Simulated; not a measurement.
Results of a calculation; reference values are marked as such.
Question: The mean radii <r> (bohr) of the occupied orbitals of an atom or ion are listed with their occupations. Code: a radial shooting solver on a logarithmic mesh with Libxc functionals. Model: scalar-relativistic Kohn-Sham, r2SCAN, spin-polarised, spherical densities, finite nucleus; meta-GGA in the generalised Kohn-Sham scheme; Fermi nuclear charge, rms radius of each element as measured or else 0.836 A^(1/3) + 0.57 fm.

orbital  occ.      <r>
1s up       1  0.01142
1s down     1  0.01142
2s up       1  0.04788
2s down     1  0.04787
2p up       3  0.04631
2p down     3  0.04630
3s up       1   0.1229
3s down     1   0.1229
3p up       3   0.1293
3p down     3   0.1293
3d up       5   0.1181
3d down     5   0.1181
4s up       1   0.2488
4s down     1   0.2489
4p up       3   0.2658
4p down     3   0.2661
4d up       5   0.2650
4d down     1   0.2652

Name the element and its charge. Open shells, if any, are filled with parallel spins first.

Answer: Z = 103, lawrencium, charge +61: Lr61+ in [Kr] 4d6. The 1s radius gives Z: for a bare nucleus <r> = (2 gamma + 1)/(2Z) with gamma = sqrt(1 - (Z/c)^2), 0.01126 bohr for Z = 103, and screening makes it slightly larger (0.01142 here). The occupations add up to 42, and the charge is Z minus that.

Timing: the run behind this took 0.16 s of wall time on one thread (processor not recorded).
